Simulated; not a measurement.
The numbers below are computed, except where a source is named.
All-electron atom: the radium ion Ra47+ in [Kr] 4d5. Level of theory: scalar-relativistic Kohn-Sham, PBE, spin-unpolarised, spherical densities, point nucleus (a radial shooting solver on a logarithmic mesh with Libxc functionals).

Unscreened Slater integrals over Kohn-Sham orbitals (cm^-1). Empty in this configuration: 5s.

F0(4d,4d): 596110
F2(4d,4d): 303340
F4(4d,4d): 206890
F0(4d,4p): 593630
F2(4d,4p): 303390
G1(4d,4p): 376010
G3(4d,4p): 241470
F0(4d,4s): 606470
G2(4d,4s): 302070
F0(4d,3d): 762580
F2(4d,3d): 228280
F4(4d,3d): 115280
G0(4d,3d): 71773
G2(4d,3d): 92503
G4(4d,3d): 73230
F0(4d,5s): 422710
G2(4d,5s): 48843
F0(4p,4p): 592990
F2(4p,4p): 308150
F0(4p,4s): 605370
G1(4p,4s): 406510
F0(4p,3d): 751290
F2(4p,3d): 216940
G1(4p,3d): 69773
G3(4p,3d): 70865
F0(4p,5s): 422250
G1(4p,5s): 44047
F0(4s,4s): 619170
F0(4s,3d): 774840
G2(4s,3d): 74661
F0(4s,5s): 426330
G0(4s,5s): 32493
F0(3d,3d): 1379400
F2(3d,3d): 706390
F4(3d,3d): 455330
F0(3d,5s): 482610
G2(3d,5s): 24789
F0(5s,5s): 357460

Derived for the open shells (J is the average intra-shell exchange parameter used in DFT+U). 4d: Racah B = F2/49 - 5 F4/441 = 3845 cm^-1, C = 35 F4/441 = 16420 cm^-1, C/B = 4.27, F4/F2 = 0.682, J = (F2 + F4)/14 = 36440 cm^-1.

Timing: the run behind this took 0.13 s of wall time on one thread (processor not recorded).
